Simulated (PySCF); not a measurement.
Match the calculated data to a structure.

All candidates are C5H7FOSi.

* 13C NMR: chemical shifts (computed TMS as zero) by class: 246.8 (1 C), 150.8 (1 C), 137.9 (1 C), 79.4 (1 C), 69.4 (1 C) ppm [GIAO PBE0/pcSseg-1]
* UV, strongest line: among the 8 lowest singlet transitions: S6 at 6.35 eV (195 nm, f = 0.070) [TDDFT PBE0/def2-SVPD]
* 1H NMR: chemical shifts (computed TMS as zero) by class: 6.69 (1 H), 6.57 (1 H), 5.62 (1 H), 5.29 (1 H), 5.06 (1 H), 3.90 (1 H), 3.85 (1 H) ppm [GIAO PBE0/pcSseg-1]
* Polarisability: 88.9 au [PBE0/def2-SVPD]
* Triplet: lowest triplet excitation (Tamm–Dancoff): 2.36 eV [TDA PBE0/def2-SVPD]
* Rotational structure: rotational constants A, B, C: 2.209, 1.285, 0.878 GHz [GFN2-xTB]
* UV, first state: lowest singlet excitation: 2.99 eV (415 nm, f = 0.002) [TDDFT PBE0/def2-SVPD]

Gas-phase values; electronic properties from PySCF, density fitting. Levels stand in brackets. One conformer (not necessarily the lowest) at the GFN2-xTB geometry, without solvent, vibrations or thermal averaging. NMR classes are plain means over equivalent atoms (diastereotopic ones count apart unless rotation or inversion swaps them), as if these changed places fast.

Question: Which candidate is it?
A. `C=C1CC(=O)[Si@@H]1CF`
B. `C=C(C)[SiH2]C(F)=C=O`
C. `C#C[Si@@H](C)[C@H](F)C=O`
D. `C#C[Si@@H]1[C@@H](F)[C@@H]1OC`

Answer: A. It is `C=C1CC(=O)[Si@@H]1CF`. Numbering: `[CH2:1]=[C:2]1[CH2:3][C:4](=[O:5])[Si@@H:6]1[CH2:7][F:8]`. Its formula, C5H7FOSi, gives 3 degrees of unsaturation: 1 ring and 2 π bonds in the structure found. 5 carbons fall into 5 classes; from least to most shielded: carbonyl carbon [C4] (246.8 ppm), fully substituted alkene carbon [C2] (150.8 ppm), terminal =CH2 carbon [C1] (137.9 ppm), sp3 C–F carbon [C7] (79.4 ppm), sp3 carbon next to a carbonyl [C3] (69.4 ppm). Hydrogen classes from least to most shielded: 1 H on a terminal =CH2 carbon, C1 (6.69 ppm), 1 H on a terminal =CH2 carbon, C1 (6.57 ppm), 1 H on an SiH silicon, Si6 (5.62 ppm), 1 H on an sp3 C–F carbon, C7 (5.29 ppm), 1 H on an sp3 C–F carbon, C7 (5.06 ppm), 1 H on an sp3 carbon next to a carbonyl, C3 (3.90 ppm), 1 H on an sp3 carbon next to a carbonyl, C3 (3.85 ppm). S1 is mainly HOMO→LUMO (weight 0.95); the largest Löwdin shares of the orbital it empties are 0.45 on the carbonyl oxygen, 0.19 on the carbonyl carbon, 0.13 on the SiH silicon and 0.12 on the sp3 carbon next to a carbonyl, of the orbital it fills 0.25 on the carbonyl carbon, 0.20 on the carbonyl oxygen, 0.11 on the SiH silicon and 0.10 on the sp3 carbon next to a carbonyl. The optimised geometry has point group C1 and is an asymmetric top.

The others, at the same levels:
- `C#C[Si@@H]1[C@@H](F)[C@@H]1OC` fails: its computed 13C shifts are 104.9 (1 C), 84.1 (1 C), 81.1 (1 C), 70.4 (1 C), 60.3 (1 C) ppm, 1H shifts are 5.31 (1 H), 3.85 (1 H), 3.74 (1 H), 3.61 (3 H), 1.76 (1 H) ppm and rotational constant A is 2.119 GHz (against 2.209 GHz).
- `C#C[Si@@H](C)[C@H](F)C=O` fails: its computed 13C shifts are 212.5 (1 C), 106.2 (1 C), 96.9 (1 C), 85.8 (1 C), -6.1 (1 C) ppm, 1H shifts are 10.58 (1 H), 4.94 (1 H), 4.79 (1 H), 1.97 (1 H), 0.43 (3 H) ppm and lowest singlet excitation is 4.24 eV (292 nm, f = 0.003) (against 2.99 eV).
- `C=C(C)[SiH2]C(F)=C=O` fails: its computed 13C shifts are 221.0 (1 C), 143.1 (1 C), 138.5 (1 C), 94.3 (1 C), 27.5 (1 C) ppm, 1H shifts are 6.29 (1 H), 5.70 (1 H), 5.22 (2 H), 2.07 (3 H) ppm and rotational constant A is 2.480 GHz (against 2.209 GHz).

Each candidate is one conformer, not necessarily the lowest. The conformers computed, where there is a choice (atom-mapped SMILES and torsion angles):
- `[CH2:1]=[C:2]1[CH2:3][C:4](=[O:5])[Si@@H:6]1[CH2:7][F:8]`: C4–Si6–C7–F8 -172°
- `[CH:1]#[C:2][Si@@H:3]1[C@@H:4]([F:5])[C@@H:6]1[O:7][CH3:8]`: C4–C6–O7–C8 77°
- `[CH:1]#[C:2][Si@@H:3]([CH3:4])[C@H:5]([F:6])[CH:7]=[O:8]`: C2–Si3–C5–F6 69°, Si3–C5–C7–O8 -73°
- `[CH2:1]=[C:2]([CH3:3])[SiH2:4][C:5]([F:6])=[C:7]=[O:8]`: C1–C2–Si4–C5 18°, C2–Si4–C5–F6 -150°

Run times: 7 timed runs behind this (inputs of 15 atoms) needed 20 s to 1.9 min of wall time each (median 52 s), on one thread of various AMD EPYC, Arm Neoverse and Intel Xeon processors. Of these: TDDFT PBE0/def2-SVPD (2 runs), 20 to 52 s each; PBE0/pcSseg-1 NMR shielding (4 runs), 26 to 61 s each. This isn't a like-for-like benchmark. The hosts were shared with other jobs.
